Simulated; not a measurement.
Born–Oppenheimer molecular dynamics of CH5AlCl2 (9 atoms, charge 0, multiplicity 1). It starts from a rough guess of a transition structure, not a stationary point.

Method: UKS PBE0-D4/def2-SVP.

```json
{"ensemble": "NVE (velocity Verlet)", "time step": "0.5 fs", "steps asked": "150", "starting velocities drawn for": "1000 K", "seed": "640844"}
```

Frames 2.5 fs apart, positions in Å, forces in eV/Å.

Velocities at 30.0 fs (Å/ps):

```
Al -0.87 -18.09 8.84
H 16.49 9.18 23.55
C 5.13 -4.91 3.46
Cl 2.96 0.18 -0.77
H 12.15 90.29 -5.58
Cl -4.08 11.45 -9.45
H -29.82 27.44 30.27
H -31.79 0.20 26.40
H 34.47 6.67 6.74
```

```xyz
9
Properties=species:S:1:pos:R:3:forces:R:3 time_fs=30.0 energy_less_start_eV=-0.928 T=2025
Al -0.457 0.015 0.488 -0.83 0.44 1.27
H 1.214 1.474 2.068 0.91 -1.33 0.56
C 0.023 0.058 -1.414 1.48 -0.73 0.72
Cl -1.714 1.387 1.800 1.10 -1.06 -1.39
H 1.655 0.824 2.326 -0.89 1.32 -0.64
Cl -0.060 -1.830 1.494 -0.06 0.47 -0.24
H 1.058 0.503 -1.645 -1.19 -0.90 0.39
H -0.670 0.616 -2.000 -0.96 0.65 -0.71
H -0.068 -1.044 -1.687 0.44 1.14 0.04
9
Properties=species:S:1:pos:R:3:forces:R:3 time_fs=32.5 energy_less_start_eV=-0.833 T=1926
Al -0.461 -0.029 0.512 -1.07 1.69 0.35
H 1.247 1.504 2.126 -2.96 3.07 -1.18
C 0.037 0.045 -1.403 -2.13 1.00 1.04
Cl -1.706 1.386 1.797 1.11 -1.13 -1.34
H 1.694 1.042 2.312 2.98 -3.08 1.13
Cl -0.070 -1.802 1.470 0.20 -0.77 0.50
H 0.967 0.552 -1.564 1.04 0.21 -0.25
H -0.764 0.625 -1.946 0.60 -0.59 0.23
H 0.029 -1.005 -1.673 0.23 -0.39 -0.48
9
Properties=species:S:1:pos:R:3:forces:R:3 time_fs=35.0 energy_less_start_eV=-0.723 T=1799
Al -0.466 -0.069 0.536 -1.31 3.29 -0.76
H 1.178 1.643 2.143 1.56 -1.19 0.50
C 0.042 0.037 -1.387 -2.93 1.51 1.37
Cl -1.695 1.384 1.791 1.08 -1.14 -1.26
H 1.836 1.150 2.335 -1.56 1.17 -0.54
Cl -0.080 -1.774 1.448 0.56 -2.47 1.47
H 0.927 0.611 -1.495 1.30 0.65 -0.36
H -0.828 0.603 -1.883 1.19 -0.93 0.25
H 0.141 -0.984 -1.687 0.12 -0.89 -0.66
9
Properties=species:S:1:pos:R:3:forces:R:3 time_fs=37.5 energy_less_start_eV=-0.488 T=1540
Al -0.475 -0.102 0.558 -1.61 5.07 -1.92
H 1.179 1.734 2.180 1.93 -1.16 0.45
C 0.034 0.036 -1.365 0.85 0.22 1.36
Cl -1.683 1.379 1.784 1.03 -1.12 -1.17
H 1.908 1.306 2.335 -1.95 1.13 -0.48
Cl -0.089 -1.751 1.427 1.00 -4.40 2.55
H 0.952 0.699 -1.447 -0.90 -0.64 -0.14
H -0.830 0.531 -1.811 -0.04 -0.03 -0.71
H 0.258 -1.004 -1.734 -0.32 0.92 0.07
9
Properties=species:S:1:pos:R:3:forces:R:3 time_fs=40.0 energy_less_start_eV=-0.126 T=1145
Al -0.487 -0.124 0.576 -1.92 6.58 -2.86
H 1.268 1.767 2.241 -3.76 1.51 -0.39
C 0.029 0.035 -1.335 2.63 -0.55 1.30
Cl -1.669 1.373 1.774 0.95 -1.07 -1.08
H 1.891 1.517 2.310 3.75 -1.52 0.37
Cl -0.096 -1.736 1.412 1.43 -6.08 3.45
H 0.933 0.755 -1.408 -1.37 -0.87 -0.10
H -0.834 0.457 -1.779 -1.02 0.61 -1.28
H 0.356 -0.976 -1.780 -0.68 1.38 0.59
9
Properties=species:S:1:pos:R:3:forces:R:3 time_fs=42.5 energy_less_start_eV=-0.289 T=1317
Al -0.503 -0.132 0.588 -2.00 7.10 -3.27
H 1.220 1.851 2.290 1.33 -0.29 0.02
C 0.035 0.033 -1.300 -0.84 0.40 0.41
Cl -1.654 1.365 1.763 0.81 -0.92 -0.92
H 2.010 1.677 2.296 -1.35 0.27 -0.04
Cl -0.101 -1.730 1.401 1.63 -6.85 3.84
H 0.841 0.767 -1.375 0.05 0.49 -0.17
H -0.883 0.412 -1.815 0.68 -0.08 -0.14
H 0.418 -0.875 -1.794 -0.31 -0.12 0.26
9
Properties=species:S:1:pos:R:3:forces:R:3 time_fs=45.0 energy_less_start_eV=-0.160 T=1181
Al -0.524 -0.123 0.592 -1.75 6.23 -2.93
H 1.213 1.933 2.336 2.78 -0.29 -0.17
C 0.038 0.033 -1.262 -3.06 1.06 -0.12
Cl -1.637 1.356 1.750 0.59 -0.66 -0.71
H 2.087 1.838 2.283 -2.82 0.28 0.15
Cl -0.103 -1.736 1.398 1.53 -6.34 3.56
H 0.750 0.808 -1.353 1.00 1.54 -0.18
H -0.898 0.364 -1.860 1.34 -0.30 0.67
H 0.463 -0.781 -1.794 0.38 -1.51 -0.26
9
Properties=species:S:1:pos:R:3:forces:R:3 time_fs=47.5 energy_less_start_eV=-0.617 T=1680
Al -0.548 -0.101 0.590 -1.19 4.25 -1.98
H 1.340 1.999 2.375 -2.84 -0.04 0.40
C 0.027 0.038 -1.225 -0.02 1.42 -1.41
Cl -1.619 1.345 1.736 0.27 -0.26 -0.41
H 2.028 2.014 2.275 2.82 0.03 -0.42
Cl -0.102 -1.753 1.400 1.17 -4.85 2.78
H 0.707 0.924 -1.339 -0.34 -0.33 0.10
H -0.843 0.302 -1.872 0.14 0.07 0.24
H 0.523 -0.763 -1.801 -0.03 -0.29 0.69
9
Properties=species:S:1:pos:R:3:forces:R:3 time_fs=50.0 energy_less_start_eV=-0.806 T=1887
Al -0.576 -0.070 0.584 -0.40 1.79 -0.98
H 1.351 2.057 2.435 0.25 0.07 -0.08
C 0.016 0.050 -1.195 2.52 1.26 -1.73
Cl -1.601 1.334 1.721 -0.18 0.33 0.06
H 2.084 2.197 2.247 -0.27 -0.08 0.06
Cl -0.100 -1.778 1.407 0.69 -3.02 1.84
H 0.648 1.026 -1.321 -0.76 -1.46 0.25
H -0.781 0.244 -1.873 -1.40 0.40 -0.79
H 0.583 -0.764 -1.769 -0.45 0.70 1.35
9
Properties=species:S:1:pos:R:3:forces:R:3 time_fs=52.5 energy_less_start_eV=-0.802 T=1888
Al -0.604 -0.034 0.575 0.41 -0.62 -0.40
H 1.346 2.122 2.493 2.74 0.88 -0.95
C 0.016 0.068 -1.173 0.55 1.20 -2.22
Cl -1.583 1.323 1.707 -0.75 1.10 0.71
H 2.154 2.373 2.219 -2.77 -0.89 0.93
Cl -0.096 -1.808 1.417 0.24 -1.39 1.02
H 0.550 1.050 -1.289 0.05 -0.57 0.05
H -0.789 0.206 -1.910 -0.46 0.05 0.05
H 0.620 -0.731 -1.662 -0.02 0.24 0.81
9
Properties=species:S:1:pos:R:3:forces:R:3 time_fs=55.0 energy_less_start_eV=-0.866 T=1954
Al -0.631 0.000 0.566 1.19 -2.66 -0.30
H 1.476 2.229 2.504 -1.30 -0.56 0.55
C 0.018 0.091 -1.163 -2.51 0.39 -2.14
Cl -1.567 1.315 1.693 -1.38 1.97 1.49
H 2.089 2.507 2.236 1.28 0.56 -0.56
Cl -0.092 -1.840 1.429 -0.11 -0.17 0.39
H 0.457 1.047 -1.256 1.21 1.53 -0.32
H -0.824 0.172 -1.944 0.79 -0.25 0.98
H 0.659 -0.688 -1.508 0.83 -0.80 -0.09
9
Properties=species:S:1:pos:R:3:forces:R:3 time_fs=57.5 energy_less_start_eV=-0.788 T=1865
Al -0.656 0.028 0.555 1.90 -4.18 -0.47
H 1.543 2.301 2.548 -0.75 -0.50 0.43
C 0.010 0.118 -1.163 -0.87 0.42 -1.70
Cl -1.552 1.310 1.683 -1.96 2.79 2.29
H 2.085 2.675 2.221 0.74 0.49 -0.44
Cl -0.088 -1.873 1.442 -0.35 0.67 -0.05
H 0.427 1.117 -1.239 0.67 0.43 -0.31
H -0.818 0.124 -1.927 0.63 -0.27 0.41
H 0.738 -0.681 -1.355 0.00 0.14 -0.14
```

Of the whole run (75 fs, mean temperature of the second half 1542 K): The conserved energy stayed within 0.73 meV per atom of its start (net change 0.21 meV per atom), so the integration is sound. The system heated up, since it started high on the potential surface and ran downhill. A run of 0.075 ps of so small a system gives no equilibrium averages. The orbitals stay closed-shell, which can raise the energy where a bond breaks towards radicals; this wasn't checked here.

Time of the run: 15 min on 2 CPU threads of a shared host.
